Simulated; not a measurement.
Values are calculated unless marked as measured or tabulated.
Ionisation ladder of rubidium, from Rb to Rb21+. Each ion is in the ground configuration listed by NIST, and IE = E(next ion) - E(this ion). Code: a radial shooting solver on a logarithmic mesh with Libxc functionals. Model: scalar-relativistic Kohn-Sham, LDA (Slater exchange, VWN5 correlation), spin-polarised, spherical densities, finite nucleus; open shells are filled with parallel spins first (spin-orbit coupling, left out, can overturn this in heavy ions); Fermi nuclear charge, rms radius 4.2036 fm.

species,configuration,E (hartree),"IE, Delta-SCF (eV)",<r> HOMO (bohr),"IE, NIST (eV)",kind,error (eV)
Rb,[Kr] 5s1,-2977.63861,4.407,5.04,4.177,exp.,+0.230
Rb+,[Kr],-2977.47666,27.545,1.71,27.290,exp.,+0.256
Rb2+,[Ar] 3d10 4s2 4p5,-2976.46438,39.587,1.64,39.247,semi-emp.,+0.340
Rb3+,[Ar] 3d10 4s2 4p4,-2975.00957,52.245,1.58,52.2,semi-emp.,+0.045
Rb4+,[Ar] 3d10 4s2 4p3,-2973.08962,69.224,1.51,68.4,theory,+0.784
Rb5+,[Ar] 3d10 4s2 4p2,-2970.54570,83.765,1.46,83,theory,+0.865
Rb6+,[Ar] 3d10 4s2 4p1,-2967.46741,98.644,1.42,98.67,semi-emp.,-0.026
Rb7+,[Ar] 3d10 4s2,-2963.84230,134.05,1.27,132.8,semi-emp.,+1.3
Rb8+,[Ar] 3d10 4s1,-2958.91603,152.53,1.24,150.63,exp.,+1.9
Rb9+,[Ar] 3d10,-2953.31076,277.31,0.511,277.1,exp.,+0.2
Rb10+,[Ar] 3d9,-2943.11982,316.95,0.498,313,theory,+3.9
Rb11+,[Ar] 3d8,-2931.47208,358.19,0.486,356,theory,+2.2
Rb12+,[Ar] 3d7,-2918.30897,400.92,0.474,400,theory,+0.9
Rb13+,[Ar] 3d6,-2903.57548,445.03,0.463,443,theory,+2.0
Rb14+,[Ar] 3d5,-2887.22075,503.70,0.449,502,theory,+1.7
Rb15+,[Ar] 3d4,-2868.71004,552.28,0.439,550,theory,+2.3
Rb16+,[Ar] 3d3,-2848.41402,602.28,0.430,601,theory,+1.3
Rb17+,[Ar] 3d2,-2826.28079,653.60,0.422,654,theory,-0.4
Rb18+,[Ar] 3d1,-2802.26135,706.16,0.414,706,theory,+0.2
Rb19+,[Ar],-2776.31057,861.90,0.448,857,semi-emp.,+4.9
Rb20+,[Ne] 3s2 3p5,-2744.63643,910.81,0.443,905,semi-emp.,+5.5
Rb21+,[Ne] 3s2 3p4,-2711.16492,959.53,0.438,959,semi-emp.,+0.6

Reference values: NIST Atomic Spectra Database (exp. = measured, semi-emp. = semi-empirical, theory = theoretical value adopted there). Errors are taken from the NIST values before rounding. The ionisation energy per charge of the ion left behind rises most, in proportion, at Rb+ ([Kr]), from 4.407 to 13.773 eV. Against the entries that are not theoretical the mean signed error is +1.0 % and the largest +5.5 %. Open shells are spherical and high-spin; term and fine-structure splittings are not resolved.

Run times: 23 timed runs behind this took 0.12 to 0.23 s of wall time each (median 0.16 s), on one thread (processor not recorded).
